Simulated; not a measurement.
# Reading a saddle point

A first-order saddle point of GeNH$_{5}$O, singlet, PBE0-D4/def2-TZVP, with one imaginary mode of 513i cm⁻¹:

Ge1  (-0.188, 0.496, 0.652)
O2  (0.153, 0.167, -1.352)
N3  (0.217, -1.209, 0.703)
H4  (0.315, -0.769, -0.852)
H5  (0.704, 1.695, 1.036)
H6  (-1.664, 0.919, 0.542)
H7  (-0.606, 0.120, -1.946)
H8  (1.068, -1.418, 1.216)
(Å)

Program: an electronic-structure code. Basis: def2-TZVPP and def2-QZVPP. Cores are frozen in the correlated methods. Filled d shells of the heavier atoms are correlated. The def2 sets are not built for correlating such inner shells, so the correlated values are less sure here. Extrapolation: Hartree–Fock as exp(−7.88 √X), correlation as X^−2.97.

(1) Which contacts change along the imaginary mode, and what lies on either side? (A judgement: the text doesn't fix the answer.)

(2) Which side is lower, and how far does the saddle lie above each? (An estimate is asked for; the value comes from the calculation.)

No T1 diagnostic of these runs exceeds 0.018.

Answers

(1) Computed: The step is GeNH₅O ([NH2][GeH2][OH]) → GeNH₃ ([NH][GeH2]) + H₂O, with the molecules in contact on both sides. Shortening one way: O2–H4; lengthening the same way: Ge1–O2, N3–H4.
```
  pair  one side (Å)  saddle (Å)  other side (Å)
 O2–H4          3.43        1.07            0.98
Ge1–O2          1.79        2.06            2.31
 N3–H4          1.01        1.62            2.35
```

(2) By the calculation: The side with Ge1–O2, N3–H4 short is lower by 223.8 kJ/mol; the saddle lies 238.2 kJ/mol above it and 14.4 kJ/mol above the other (CCSD(T) at an estimated basis limit (MP2 extrapolated from triple and quadruple zeta, plus CCSD(T) − MP2 in triple zeta); electronic energies).

Labels in which every atom is bracketed show which atoms are joined, not bond orders.

For scale, one of the runs: CCSD(T)/def2-TZVPP, 180 basis functions, launched by `dft run in.yaml --threads 4 --pin off --events-out ev --progress --plain --max-ram 9574MiB`. Hardware: 4 CPU threads of an Intel Xeon, shared host. Wall time 100 s; peak host memory 1.8 GiB.
